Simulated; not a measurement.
Species: Po IV. Configuration: [Hg] 6p1 (the NIST ground configuration). All-electron calculation, scalar-relativistic Kohn-Sham, r2SCAN, spin-polarised, spherical densities, finite nucleus; open shells are filled with parallel spins first (spin-orbit coupling, left out, can overturn this in heavy ions); meta-GGA in the generalised Kohn-Sham scheme; Fermi nuclear charge, rms radius 5.5628 fm. Program: a radial shooting solver on a logarithmic mesh with Libxc functionals.

Radial electron density D(r) = 4 pi r^2 rho(r):

```
   r/bohr * D(r) (the largest magnitude, 160, reaches the edge; | marks zero)
0.0008192 |   *
0.0009537 |   *
 0.001119 |     *
 0.001303 |      *
 0.001529 |        *
  0.00178 |         *
 0.002089 |            *
 0.002432 |              *
 0.002854 |                 *
 0.003322 |                    *
 0.003898 |                        *
 0.004538 |                            *
 0.005283 |                               *
   0.0062 |                                  *
 0.007218 |                                     *
  0.00847 |                                       *
 0.009861 |                                        *
  0.01157 |                                       *
  0.01347 |                                      *
  0.01581 |                                    *
   0.0184 |                                   *
   0.0216 |                                   *
  0.02514 |                                     *
   0.0295 |                                         *
  0.03435 |                                               *
  0.03999 |                                                    *
  0.04693 |                                                      *
  0.05463 |                                                     *
  0.06411 |                                                *
  0.07463 |                                            *
  0.08758 |                                          *
    0.102 |                                             *
   0.1196 |                                                  *
   0.1393 |                                                   *
   0.1635 |                                             *
   0.1903 |                                    *
   0.2215 |                              *
     0.26 |                             *
   0.3026 |                                 *
   0.3552 |                                  *
   0.4135 |                             *
   0.4852 |                     *
   0.5648 |              *
   0.6629 |          *
   0.7717 |         *
   0.9056 |        *
    1.054 |      *
    1.237 |    *
     1.44 |  *
    1.677 | *
    1.968 |*
    2.291 |*
    2.688 *
    3.129 *
    3.672 *
    4.275 *
    5.017 *
     5.84 *
    6.854 *
```

D(r) has 4 maxima, at r = 0.0102, 0.0481, 0.134, 0.339 bohr, and minima at 0.0199, 0.0855, 0.240 bohr, inside which lie 1.87, 10.98, 29.96 electrons.

The calculation behind this took 0.37 s on one thread (processor not recorded).
